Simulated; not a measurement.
Problem. Predict a relaxed structure of BH2(NMe2) (C₂H₈BN), charge 0, singlet, at PBE-D4/def2-SVP.

Solution. 
```xyz
12

B    -1.525    0.409    0.227
H    -2.327   -0.457    0.524
H    -1.845    1.576    0.097
N    -0.186    0.050    0.027
C     0.853    1.005   -0.329
C     0.303   -1.315    0.158
H     1.661    1.023    0.436
H     0.422    2.019   -0.414
H     1.327    0.737   -1.301
H    -0.529   -1.991    0.427
H     0.758   -1.671   -0.794
H     1.089   -1.386    0.943
```
 This is one stationary point.

The PBE-D4/def2-SVP relaxation behind this (12 atoms in its input) took 15 s of wall time on 4 threads of Intel Xeon at 2.5 GHz. The host was shared, and the program was a development build.
